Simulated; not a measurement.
Reaction (ligand exchange at a Zn–F bond): `[F][Zn][O][SiH3]` + CH₃OH → `C[O][Zn][O][SiH3]` + H–F

Computed with an electronic-structure code on PBE0-D4/def2-TZVP structures; ΔE is electronic, products minus reactants. CBS: MP2 limit from def2 TZ/QZ plus the TZ coupled-cluster correction, frozen cores. This one scheme is used for every species. Functionals use def2-TZVPP. B3LYP here is the variant with VWN-RPA as its local correlation; programs differ in this. Scalar relativity is left out up to krypton. One conformer a species, not always the lowest.

`[F][Zn][O][SiH3]`:

Cartesian coordinates in Å:
```
F -3.561 -0.179 -1.093
Zn -2.004 -0.160 -0.329
O -0.470 -0.159 0.506
Si 1.125 0.071 0.279
H 1.826 -0.119 1.575
H 1.676 -0.898 -0.712
H 1.408 1.445 -0.225
```

CH₃OH:

```xyz
6

C     0.319   -0.149    0.052
O    -0.893    0.477    0.405
H     0.875   -0.313    0.976
H     0.935    0.474   -0.609
H     0.162   -1.123   -0.429
H    -1.399    0.634   -0.394
```

`C[O][Zn][O][SiH3]`:

```xyz
11

C    -2.519   -1.077   -0.906
O    -1.182   -1.500   -0.947
Zn    0.169   -0.721   -0.132
O     1.619   -0.110    0.646
Si    2.450    1.252    0.941
H    -2.660   -0.073   -1.326
H    -2.935   -1.079    0.110
H    -3.116   -1.771   -1.507
H     3.827    0.903    1.382
H     1.801    2.061    2.013
H     2.546    2.115   -0.273
```

H–F:

```xyz
2

F     0.215    0.126   -0.387
H    -0.215   -0.126    0.387
```

**Question.** Is it downhill or uphill in electronic energy at CCSD(T)/CBS, and by how much? (An estimate is asked.)

**Answer.** The calculation gave: Uphill: ΔE = +0.38 eV.

**Question.** What do these levels give: LDA (SPW92), r2SCAN-D4, B97M-V, r2SCANh-D4, revPBE, B3LYP, r2SCAN0, BHLYP, RPA@PBE/def2-TZVPP, SCS-MP2/def2-TZVPP, CCSD/def2-TZVPP, CCSD(T)/def2-TZVPP? (Estimate.)

**Answer.** The calculation gave: LDA (SPW92) 0.31, r2SCAN-D4 0.40, B97M-V 0.44, r2SCANh-D4 0.40, revPBE 0.43, B3LYP 0.45, r2SCAN0 0.41, BHLYP 0.48, RPA@PBE/def2-TZVPP 0.36, SCS-MP2/def2-TZVPP 0.37, CCSD/def2-TZVPP 0.39, CCSD(T)/def2-TZVPP 0.35 eV.

Largest T1 diagnostic among the species: 0.017.

The D4 term adds −0.05 eV with B3LYP and −0.03 eV with PBE0; it sums over pairs of atoms, weighted by their polarisabilities, and B3LYP, whose exchange is more repulsive, gets the larger term. In def2-TZVPP, CCSD(T) changes the Hartree–Fock value by −0.20 eV (the triples alone add −0.03 eV) and MP2 by −0.24 eV.

Wall times of runs on species here (2 to 11 atoms): PBE0-D4/def2-TZVPP single point (4 runs), 0.15 to 2.9 s each on 2 to 4 threads, plus one NVIDIA H100 GPU for one of the runs; r2SCAN-D4/def2-TZVPP single point (4 runs), 0.5 to 4.5 s each on 2 to 4 threads, plus one NVIDIA H100 GPU for one of the runs; B97M-V/def2-TZVPP single point (4 runs), 0.45 to 7 s each on 2 to 4 threads, plus one NVIDIA H100 GPU for one of the runs; PBE0-D4/def2-TZVP vibrational analysis (4 runs), 1.2 to 75 s each on 2 to 4 threads, plus one NVIDIA H100 GPU for one of the runs. The processor was AMD EPYC 7R13 (where recorded). Some hosts and some GPUs were shared with other jobs. The program was a development build.
